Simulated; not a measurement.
Gas-phase electronic energies from the program, PBE0-D4/def2-TZVP geometries. CCSD(T)/CBS adds triple-zeta CCSD(T) − MP2 to the extrapolated MP2 energy (def2 sets, frozen cores). Functionals use def2-TZVPP. One conformer a species, not always the lowest.

Reaction (formal exchange of groups at the Al–F bond): `N=[CH][AlH][F]` + `C=CCCCl` → `N=[CH][AlH2]` + `C=CCC(F)Cl`

| level | ΔE (kJ/mol) | difference from CCSD(T)/CBS |
| --- | --- | --- |
| PBE-D4 | 250.6 | -17.3 |
| r2SCAN-D4 | 259.2 | -8.7 |
| B97M-V | 249.4 | -18.5 |
| ωB97M-V | 256.9 | -11.0 |
| r2SCANh | 260.5 | -7.4 |
| r2SCAN0 | 261.9 | -6.0 |
| BHLYP | 264.0 | -3.9 |
| MP2/def2-QZVPP | 277.8 | 9.9 |
| HF/CBS(def2) | 262.7 | -5.2 |
| CCSD/CBS(def2) | 269.3 | 1.4 |
| CCSD(T)/CBS | 267.9 | 0 |

Largest T1 diagnostic among the species: 0.013.

From BLYP to BHLYP (50 % exact exchange), in def2-TZVPP and without D4, ΔE moves by +5.7 kJ/mol. Leaving LDA and LC-ωPBE aside and taking each functional with its dispersion term where it has one, the values, not all of them listed here, spread over 16.7 kJ/mol, from revPBE-D4 to B2PLYP. LDA lies −6.8 kJ/mol from PBE without D4.

CCSD(T)/CBS has its own doubt, a few kJ/mol and more with outer-core shells, so smaller differences from it don't rank the levels.

Wall times of runs on species here (7 to 12 atoms): revPBE-D4/def2-TZVPP single point (4 runs), 1.1 to 2.9 s each; PBE0-D4/def2-TZVP vibrational analysis (4 runs), 42 s to 4 min each. They ran on 2 to 4 threads of various Arm Neoverse and Intel Xeon processors. The hosts were shared, so the times are rough. The program was a development build.
